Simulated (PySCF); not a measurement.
The bridging unit E of a benzo-fused heterole is swapped. Gas-phase values, no solvent. Strings in code marks are SMILES.

These are ωB97X-D3(BJ)/def2-TZVP // PBE0-D3(BJ)/def2-SVP in PySCF values and carry that method's errors. Delta-SCF ions had no search for a lower state. Excitations are Tamm–Dancoff values on a coarser integration grid. The basis has no diffuse functions, so Rydberg states are missing or too high.

```json
[
 {"species": "E = C (`C1=Cc2ccccc2C1`)", "vertical ionisation energy (Delta-SCF) (eV)": "8.13", "HOMO (eV)": "___", "T1 excitation (TDA) (eV)": "3.44"},
 {"species": "E = [SiH2] (`C1=Cc2ccccc2[SiH2]1`)", "vertical ionisation energy (Delta-SCF) (eV)": "8.39", "HOMO (eV)": "-8.73", "T1 excitation (TDA) (eV)": "___"},
 {"species": "E = [SnH2] (`[CH]1=Cc2cccc[c]2[SnH2]1`)", "vertical ionisation energy (Delta-SCF) (eV)": "8.28", "HOMO (eV)": "___", "T1 excitation (TDA) (eV)": "3.26"},
 {"species": "E = B(C) (`CB1C=Cc2ccccc21`)", "vertical ionisation energy (Delta-SCF) (eV)": "8.19", "HOMO (eV)": "-8.50", "T1 excitation (TDA) (eV)": "2.30"}
]
```

Q: Complete the blanks.

A: 
- E = C (`C1=Cc2ccccc2C1`), HOMO (eV): -8.41
- E = [SiH2] (`C1=Cc2ccccc2[SiH2]1`), T1 excitation (TDA) (eV): 3.17
- E = [SnH2] (`[CH]1=Cc2cccc[c]2[SnH2]1`), HOMO (eV): -8.67
